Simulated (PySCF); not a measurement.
A GIAO shielding run with PySCF 2.14.0 with density-fitted response routines (density fitting, scalar relativity only through the core potential, gas phase) on cis-Hf(NCMe)2Cl4 (SMILES CC#[N]->[Hf]([Cl])([Cl])([Cl])([Cl])<-[N]#CC):

```
$ OMP_NUM_THREADS=1 python probes_run.py task.json out

{"job": {"kind": "nmr", "xc": "PBE0", "basis": {"default": "pcSseg-1", "Hf": "def2-TZVP"}}, "charge": 0, "multiplicity": 1}
Hf    -1.521925     0.016859    -1.533467
N     -1.344699     0.009928     0.835052
C     -1.409162     0.001406     1.985027
C     -1.502313    -0.012147     3.427665
H     -2.560415    -0.061758     3.722991
H     -1.056811     0.903585     3.841594
H     -0.977587    -0.891040     3.828500
Cl    -1.242784     0.028881    -3.883089
N      0.846243     0.019007    -1.337883
C      1.997009     0.006331    -1.384991
C      3.440929    -0.008700    -1.455722
H      3.753840     0.026206    -2.509280
H      3.829134    -0.928714    -0.995878
H      3.851375     0.865224    -0.930156
Cl    -3.872873    -0.009582    -1.268327
Cl    -1.141176     2.364256    -1.134120
Cl    -1.117335    -2.330341    -1.147706
```

Hardware: 1 thread of an Arm Neoverse V1, shared host. The job also computes population analyses, field gradients.

(1) How large is the calculation?

(2) How long does it take, and how much memory does it need?

(3) And these other runs on the same molecule and hardware: GIAO shielding at B3LYP/pcSseg-1 (def2-TZVP on Hf)?

## Answers

(1) 124 electrons, 268 basis functions and 1495 auxiliary functions.

(2) 2 min of wall time, with 13 SCF cycles and 5 response iterations; peak memory 1.5 GiB. Times on a shared host scatter by some tens of per cent.

(3) B3LYP/pcSseg-1 (def2-TZVP on Hf): 268 functions, 83 s.
